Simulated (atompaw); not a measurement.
Pseudopotential generation for oxygen: PAW (atompaw), PBE, non-relativistic.

O, PAW, made with atompaw 4.2.0.5 (PBE, non-relativistic). Core [He], reference 2s2 2p2 (charge +2). Waves: 2s (bound): rc 1.90 bohr; 2s channel at -3.2 Ry: rc 1.90 bohr; 2p (bound): rc 1.90 bohr; 2p channel at -2.75 Ry: rc 1.90 bohr; 3d channel at 0.15 Ry: rc 1.90 bohr; 3d channel at 1.95 Ry: rc 1.40 bohr. Local part: troulliermartins scheme with l = 3 at 0.5 Ry, radius 1.60 bohr. Core correction: smooth core density matched at 1.60 bohr. Augmentation charge: sinc compensation charge, radius 1.40 bohr; PAW radius 1.90 bohr; waves and projectors: custom rrkj vanderbiltortho.

All-electron outer shells of the reference configuration (PBE, non-relativistic, ld1.x):

| shell | level (eV) | outermost node (bohr) | outermost maximum (bohr) |
| --- | --- | --- | --- |
| 2s | -58.29 | 0.28 | 0.84 |
| 2p | -43.25 | – | 0.75 |

**Question.** Does the generator finish with these settings?

**Answer.** Yes, a potential is produced.

**Question.** Estimate the cutoffs (Ry, on a coarse ladder) from which the occupation-weighted sum of valence levels, in a spherical-Bessel basis at the reference potential, stays within 10 and 1 mRy of its value at 400 Ry.

**Answer.** 18 Ry and 30 Ry.

**Question.** What does a ghost test show?

**Answer.** No extra level below or beside the all-electron valence levels (s, p, d, f tested).

**Question.** Is the overlap operator S = 1 + Σ q|β⟩⟨β| positive definite (Bessel basis up to 400 Ry)?

**Answer.** Barely: its lowest eigenvalue is 0.022 (s channel).

**Question.** Which valence shell sets the plane-wave cutoff?

**Answer.** 2p: its level needs 25 Ry to come within 1 mRy, against 15 Ry for 2s.

The atompaw run behind this took 1 s on one thread (processor not recorded).
